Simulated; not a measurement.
Isolated molecules relaxed with PBE0-D4/def2-TZVP; ΔE leaves out vibrations. CBS: MP2 limit from def2 TZ/QZ plus the TZ coupled-cluster correction, frozen cores. This one scheme is used for every species. Each species was taken in one conformer, which may not be the lowest.

Reaction (ligand exchange at the Si–N bond): `N[Si@H](F)N[Si@@H](N)Cl` + CH₃SH → `CS[SiH](N)F` + `N[SiH](N)Cl`

```
                  species  HF/def2-TZVPP energy (Eh)
`N[Si@H](F)N[Si@@H](N)Cl`                -1304.66737
                    CH₃SH                 -437.75225
            `CS[SiH](N)F`                 -881.96177
            `N[SiH](N)Cl`                 -860.44983
```

Q: Work out ΔE.

A: ΔE = (-881.96177) + (-860.44983) − (-1304.66737) − (-437.75225) = 0.00802 Eh = +21.1 kJ/mol. CCSD(T)/CBS gives +11.4 kJ/mol.

Largest T1 diagnostic among the species: 0.011.

From PBE to PBE0 (25 % exact exchange), in def2-TZVPP and without D4, ΔE moves by +4.7 kJ/mol. The D4 term adds +3.2 kJ/mol with B3LYP and +2.3 kJ/mol with PBE0; it sums over pairs of atoms, weighted by their polarisabilities, and B3LYP, whose exchange is more repulsive, gets the larger term.

B3LYP here is the variant with VWN-RPA as its local correlation; programs differ in this.

Wall-clock times of runs on species here: PBE0-D4/def2-TZVP vibrational analysis (2 runs), 7.5 s to 2.4 min each. They ran on 2 to 4 threads of Intel Xeon 6975P-C (where recorded). Some shared hosts; development build.
